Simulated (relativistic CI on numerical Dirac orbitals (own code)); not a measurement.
## Line list: Electric-dipole lines, Hs LXXXV

These numbers are calculated, not measured: Dirac-Coulomb-Breit CI, orbitals from a KLI potential per configuration, model QED (radiative potential, 1s self-energy scaled to tabulated hydrogen-like ionisation energies), unscaled Slater integrals (own radial code, finite nucleus).

Configurations in the expansion (outside the closed core [Ne]): 3s2 3p6 3d6, 3s2 3p5 3d7, 3s2 3p4 3d8, 3s 3p6 3d7, 3p6 3d8, 3s 3p5 3d8, 3s2 3p6 3d5 4s, 3s2 3p6 3d5 4p, 3s2 3p4 3d7 4s, 3s2 3p6 3d5 4d, 3s2 3p5 3d6 4s, 3s2 3p6 3d5 4f, 3s2 3p6 3d4 4s2, 3s2 3p6 3d5 5s, 3s2 3p5 3d5 4s2, 3s 3p6 3d6 4s. Levels of other configurations are missing.

```tsv
λ vac (nm)	Lower	Upper	A (s⁻¹)	log gf	S velocity/length
0.42760	3s2 3p6 3d6 3H_4 [18]	3s2 3p5 3d7 3F°_4 [172]	4.95e+13	0.09	0.97
0.42844	3s2 3p6 3d6 1I_6 [21]	3s2 3p5 3d7 3G°_5 [173]	1.08e+14	0.51	0.92
0.42845	3s2 3p6 3d6 3H_5 [19]	3s2 3p5 3d7 3F°_4 [172]	7.39e+13	0.26	0.92
0.43011	3s2 3p6 3d6 1G_4 [24]	3s2 3p5 3d7 3D°_3 [175]	8.41e+13	0.21	0.93
0.43038	3s2 3p6 3d6 5D_4 [4]	3s2 3p5 3d7 3G°_5 [152]	1.44e+13	-0.36	0.99
0.43140	3s2 3p6 3d6 1G_4 [43]	3s2 3p5 3d7 3F°_3 [198]	1.03e+14	0.30	0.93
0.43158	3s2 3p6 3d6 3D_3 [10]	3s2 3p5 3d7 3D°_2 [154]	7.44e+13	0.02	0.93
0.43172	3s2 3p6 3d6 3H_6 [6]	3s2 3p5 3d7 3G°_5 [152]	1.05e+14	0.51	0.92
0.43199	3s2 3p6 3d6 3G_5 [8]	3s2 3p5 3d7 3G°_5 [152]	4.76e+13	0.17	0.96
0.43261	3s2 3p6 3d6 5D_4 [4]	3s2 3p5 3d7 3F°_4 [151]	5.23e+13	0.12	0.96
0.43271	3s2 3p6 3d6 1G_4 [12]	3s2 3p5 3d7 3F°_3 [156]	1.00e+14	0.29	0.93
0.43280	3s2 3p6 3d6 5D_3 [5]	3s2 3p5 3d7 3F°_4 [151]	4.38e+13	0.04	0.99
0.43424	3s2 3p6 3d6 3G_5 [8]	3s2 3p5 3d7 3F°_4 [151]	4.21e+13	0.03	0.92
0.43566	3s2 3p6 3d6 3F_4 [27]	3s2 3p5 3d7 3G°_5 [173]	4.49e+13	0.15	1.05
0.43599	3s2 3p6 3d6 1I_6 [21]	3s2 3p5 3d7 3I°_6 [165]	6.02e+13	0.35	0.95
0.45385	3s2 3p5 3d7 5G°_6 [30]	3s 3p6 3d7 5F_5 [164]	1.13e+14	0.58	0.96
0.45399	3s2 3p5 3d7 3F°_4 [35]	3s 3p6 3d7 3D_3 [170]	1.10e+14	0.38	0.98
0.45410	3s2 3p5 3d7 5G°_6 [47]	3s 3p6 3d7 5F_5 [190]	9.19e+13	0.49	0.95
0.45453	3s2 3p5 3d7 5G°_5 [46]	3s 3p6 3d7 5F_4 [189]	1.01e+14	0.45	0.97
0.45563	3s2 3p5 3d7 3I°_7 [51]	3s 3p6 3d7 3H_6 [192]	6.29e+13	0.41	0.94
0.45669	3s2 3p5 3d7 3G°_5 [31]	3s 3p6 3d7 5F_5 [164]	5.30e+13	0.26	1.02
0.46013	3s2 3p5 3d7 3F°_4 [37]	3s 3p6 3d7 3F_4 [169]	6.17e+13	0.25	1.00
1.1791	3s2 3p6 3d6 3P_2 [2]	3s2 3p5 3d7 3P°_1 [41]	7.37e+12	-0.34	0.91
1.1868	3s2 3p6 3d6 5D_4 [4]	3s2 3p5 3d7 3F°_3 [68]	3.69e+12	-0.26	0.81
1.1888	3s2 3p6 3d6 5D_3 [5]	3s2 3p5 3d7 3D°_2 [67]	5.77e+12	-0.21	0.86
1.1900	3s2 3p6 3d6 3F_4 [1]	3s2 3p5 3d7 3D°_3 [39]	1.08e+13	0.20	0.81
1.1912	3s2 3p6 3d6 5D_4 [4]	3s2 3p5 3d7 3G°_3 [66]	6.06e+12	-0.04	0.82
1.1928	3s2 3p6 3d6 3H_6 [6]	3s2 3p5 3d7 3G°_5 [69]	9.63e+12	0.35	0.79
1.1933	3s2 3p6 3d6 3G_5 [8]	3s2 3p5 3d7 3F°_4 [70]	9.43e+12	0.26	0.79
1.2034	3s2 3p6 3d6 3H_4 [18]	3s2 3p5 3d7 3G°_3 [94]	6.94e+12	0.02	0.82
1.2092	3s2 3p6 3d6 3F_3 [13]	3s2 3p5 3d7 3D°_2 [79]	6.90e+12	-0.12	0.86
1.2118	3s2 3p6 3d6 1I_6 [21]	3s2 3p5 3d7 1H°_5 [95]	8.93e+12	0.33	0.78
1.2138	3s2 3p6 3d6 1G_4 [12]	3s2 3p5 3d7 3F°_3 [77]	6.91e+12	0.03	0.82
1.2139	3s2 3p6 3d6 3F_4 [27]	3s2 3p5 3d7 3D°_3 [101]	8.42e+12	0.11	0.83
1.2145	3s2 3p6 3d6 3H_5 [19]	3s2 3p5 3d7 3G°_4 [93]	7.24e+12	0.16	0.81
1.2153	3s2 3p6 3d6 3F_4 [1]	3s2 3p5 3d7 3F°_4 [37]	8.78e+12	0.24	0.91
1.2280	3s2 3p6 3d6 1G_4 [12]	3s2 3p5 3d7 1G°_4 [72]	4.33e+12	-0.06	0.89
1.2290	3s2 3p6 3d6 3P_2 [2]	3s2 3p5 3d7 3D°_3 [38]	2.80e+12	-0.35	0.93
1.2304	3s2 3p5 3d7 3F°_4 [37]	3s2 3p4 3d8 3F_4 [111]	9.99e+12	0.31	0.92
1.2366	3s2 3p6 3d6 5D_3 [5]	3s2 3p5 3d7 3D°_3 [57]	5.34e+12	-0.07	0.87
1.2414	3s2 3p6 3d6 3H_6 [6]	3s2 3p5 3d7 3H°_6 [61]	5.36e+12	0.21	0.85
1.2431	3s2 3p6 3d6 5D_4 [4]	3s2 3p5 3d7 3F°_4 [55]	3.49e+12	-0.14	0.88
1.2439	3s2 3p6 3d6 3P_2 [2]	3s2 3p5 3d7 3P°_2 [36]	4.73e+12	-0.26	0.83
1.2548	3s2 3p6 3d6 3G_5 [8]	3s2 3p5 3d7 3H°_5 [56]	2.99e+12	-0.11	0.89
1.2879	3s2 3p6 3d6 3F_4 [1]	3s2 3p5 3d7 3G°_5 [31]	1.57e+12	-0.37	0.95
```

Terms are leading LS components. Brackets give the number of a level in order of energy, since labels repeat. The list gives strong lines, with weight on those to low levels, among the lowest 200 of 2758 levels, so that lines to higher ones, which can be the strongest, are missing. Levels whose partners in the same complex of configurations lie outside the list can be far off, and so can their lines. Rates are taken at the computed energies, electric ones in the length gauge. A velocity-to-length ratio far from 1 marks an uncertain rate.

At this charge energies of transitions that change n are usually good to better than 1 %, and those within a shell (Δn = 0) to a few per cent.

LS names give the leading component of a level, which can be under half, so a name can repeat, a term be missing and a line seem to break the LS rules.

The calculation behind this needed 1.4 s of wall time on one thread (processor not recorded).
